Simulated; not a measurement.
Results of a calculation; reference values are marked as such.
All-electron atom: I3+ in [Kr] 4d10 5s2 5p1 5d1 (not the ground configuration). Level of theory: Dirac Kohn-Sham, BP86, spin-unpolarised, spherical densities, point nucleus; open shells fill j = l - 1/2 first (a radial shooting solver on a logarithmic mesh with Libxc functionals).

Normalised radial functions P(r) = r R(r) (large component), r in bohr:

| r | 4p1/2 | 5p3/2 |
|---|---|---|
| 0.001468 | 0.0053 | 0.0007 |
| 0.001957 | 0.0078 | 0.0012 |
| 0.002632 | 0.0116 | 0.0020 |
| 0.00351 | 0.0175 | 0.0035 |
| 0.004681 | 0.0267 | 0.0059 |
| 0.006294 | 0.0415 | 0.0102 |
| 0.008395 | 0.0639 | 0.0169 |
| 0.01129 | 0.0987 | 0.0280 |
| 0.01505 | 0.1484 | 0.0445 |
| 0.02024 | 0.2194 | 0.0690 |
| 0.02699 | 0.3072 | 0.1006 |
| 0.03629 | 0.4053 | 0.1379 |
| 0.04841 | 0.4788 | 0.1692 |
| 0.06456 | 0.4775 | 0.1767 |
| 0.0868 | 0.3296 | 0.1329 |
| 0.1158 | 0.0080 | 0.0231 |
| 0.1557 | -0.4277 | -0.1362 |
| 0.2076 | -0.7216 | -0.2533 |
| 0.2791 | -0.5853 | -0.2145 |
| 0.3723 | 0.0567 | 0.0194 |
| 0.5005 | 0.8877 | 0.3168 |
| 0.6675 | 1.3088 | 0.3958 |
| 0.8903 | 1.1179 | 0.1208 |
| 1.197 | 0.6044 | -0.3740 |
| 1.597 | 0.2118 | -0.7396 |
| 2.147 | 0.0420 | -0.7689 |
| 2.863 | 0.0045 | -0.5089 |
| 3.849 | 0.0002 | -0.2044 |
| 5.134 | 0.0000 | -0.0470 |
| 6.902 | 0.0000 | -0.0049 |
| 9.206 | 0.0000 | -0.0002 |

4p1/2: eigenvalue -169.92 eV, 2 radial nodes at r = 0.116, 0.365 bohr, <r> = 0.772 bohr, 90 % of the charge inside 1.13 bohr. 5p3/2 (empty): eigenvalue -35.493 eV, 3 radial nodes at r = 0.121, 0.365, 0.962 bohr, <r> = 2.11 bohr, 90 % of the charge inside 3.05 bohr.

The run behind this needed 0.14 s of wall time on one thread (processor not recorded).
